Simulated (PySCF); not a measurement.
Work out the structure from these simulated measurements.

Formula: C6H12O.

| Property | Result |
| --- | --- |
| Rotational structure | rotational constants A, B, C: 10.554, 0.939, 0.881 GHz [PBE0-D3(BJ)/def2-TZVP] |
| 1H NMR | chemical shifts (computed TMS as zero) by class: 6.91 (1 H), 4.09 (1 H), 4.05 (1 H), 3.52 (2 H), 1.69 (2 H), 1.30 (2 H), 1.06 (3 H) ppm [GIAO B97-2/pcSseg-2] |
| NMR, other nuclei | isotropic shieldings of nuclei other than C and H, by class: 187 (1 O) ppm [GIAO B97-2/pcSseg-2] |
| 13C NMR | chemical shifts (computed TMS as zero) by class: 161.4 (1 C), 86.6 (1 C), 71.9 (1 C), 36.4 (1 C), 23.9 (1 C), 17.4 (1 C) ppm [GIAO B97-2/pcSseg-2] |
| Dipole | 1.11 D [B97-2/pcSseg-2] |

The electronic properties come from PySCF, for the isolated species, density fitting. Levels stand in brackets. Isolated species at its PBE0-D3(BJ)/def2-TZVP geometry (one conformer only). NMR classes are plain means over equivalent atoms (diastereotopic ones count apart unless rotation or inversion swaps them), as if these changed places fast.

Q: What is the compound? Reason from the data.

A: Numbering: `[CH2:1]=[CH:2][O:3][CH2:4][CH2:5][CH2:6][CH3:7]`. Its formula, C6H12O, gives 1 degree of unsaturation: 0 rings and 1 π bond in the structure found. 6 carbons fall into 6 classes; from least to most shielded: vinylic carbon bearing oxygen [C2] (161.4 ppm), terminal =CH2 carbon [C1] (86.6 ppm), sp3 carbon bound to oxygen [C4] (71.9 ppm), chain CH2 carbon [C5] (36.4 ppm), chain CH2 carbon [C6] (23.9 ppm), methyl carbon [C7] (17.4 ppm). Hydrogen classes from least to most shielded: 1 H on a vinylic carbon bearing oxygen, C2 (6.91 ppm), 1 H on a terminal =CH2 carbon, C1 (4.09 ppm), 1 H on a terminal =CH2 carbon, C1 (4.05 ppm), 2 H on an sp3 carbon bound to oxygen, C4 (3.52 ppm), 2 H on a chain CH2 carbon, C5 (1.69 ppm), 2 H on a chain CH2 carbon, C6 (1.30 ppm), 3 H on a methyl carbon, C7 (1.06 ppm). The other shieldings belong to: 187 ppm, ether oxygen [O3]. The optimised geometry has point group Cs and is an asymmetric top. Structure: butyl vinyl ether, `C=COCCCC`. Computed isomers that give other values at the same levels: `CCCCCC=O` (rotational constant A: 9.942 GHz; this holds for the one conformer computed); `CCCCC(C)=O` (rotational constant A: 7.591 GHz; this holds for the one conformer computed); `OCC1CCCC1` (13C chemical shifts (computed TMS as zero) by class: 74.6 (1 C), 50.0 (1 C), 33.7 (2 C), 30.9 (2 C) ppm). The assignments are read from this structure; whether some other isomer fits the data as well wasn't checked.

Conformer computed: `[CH2:1]=[CH:2][O:3][CH2:4][CH2:5][CH2:6][CH3:7]`: C1–C2–O3–C4 0°, C2–O3–C4–C5 180°, O3–C4–C5–C6 179°, C4–C5–C6–C7 180°.

Wall-clock times with 19 atoms in the input: B97-2/pcSseg-2 NMR shielding (2 runs), 2.8 to 2.9 min each; PBE0-D3(BJ)/def2-TZVP geometry optimisation (3 runs), 2.8 to 18 min each. They ran on 2 threads of Intel Xeon 6975P-C or Intel Xeon at 2.5 GHz. This isn't a like-for-like benchmark. The hosts were shared with other jobs, which can slow a run.
